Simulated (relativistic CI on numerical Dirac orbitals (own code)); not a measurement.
# Radial parameters of Ts XVI

Calculated at this level of theory: Dirac-Coulomb-Breit CI, KLI orbitals optimised for each configuration, a model potential for QED, unscaled Slater integrals (own radial code, finite nucleus).

Slater integrals F^k, G^k are unscaled and averaged over j, outside the closed core [Xe] 4f14 5d10 5f14 6s2; ζ comes from projecting the Hamiltonian with its Breit term on Σ l·s of the shell.

- 6p6.6d2: F^2(6d,6d) = 94137, F^4(6d,6d) = 65443, ζ(6d) = 27825 cm⁻¹; <r>(6d) = 1.148, <r^2>(6d) = 1.464 (bohr units).
- 6p6.6d.7s: ζ(6d) = 28101, G^2(6d,7s) = 44128 cm⁻¹; <r>(6d) = 1.146, <r^2>(6d) = 1.461, <r>(7s) = 1.461, <r^2>(7s) = 2.355 (bohr units).
- 6p6.6d.6f: ζ(6d) = 28167, F^2(6d,6f) = 77592, F^4(6d,6f) = 51810, G^1(6d,6f) = 88278, G^3(6d,6f) = 56679, G^5(6d,6f) = 41656, ζ(6f) = 3322.1 cm⁻¹; <r>(6d) = 1.146, <r^2>(6d) = 1.462, <r>(6f) = 1.425, <r^2>(6f) = 2.266 (bohr units).

Give the Racah parameters of the d shell in 6p6.6d2.

B = F²/49 − 5F⁴/441 = 1179 cm⁻¹ and C = 35F⁴/441 = 5194 cm⁻¹.

Averages of the first 10 configurations, taken without configuration mixing, which lowers the lowest level and can move excited configurations by several eV; other configurations of the list can lie among them:

| Configuration | Parity | States | Average energy above the lowest level (eV) |
| --- | --- | --- | --- |
| 6p6.6d2 | even | 45 | 12.3 |
| 6p6.6d.7s | even | 20 | 44.3 |
| 6p6.6d.6f | odd | 140 | 89.2 |
| 6p6.7s2 | even | 1 | 77.9 |
| 6p5.6d3 | odd | 720 | 110.0 |
| 6p6.5g2 | even | 153 | 169.0 |
| 6p6.6f2 | even | 91 | 167.3 |
| 6p6.6d.7p | odd | 60 | 82.0 |
| 6p6.7s.7p | odd | 12 | 114.3 |
| 6p6.6d.5g | even | 180 | 90.0 |

Time and hardware: the calculation behind this took 3 s of wall time on one thread of Intel Xeon Platinum 8375C (Ice Lake). The host was shared with other jobs.
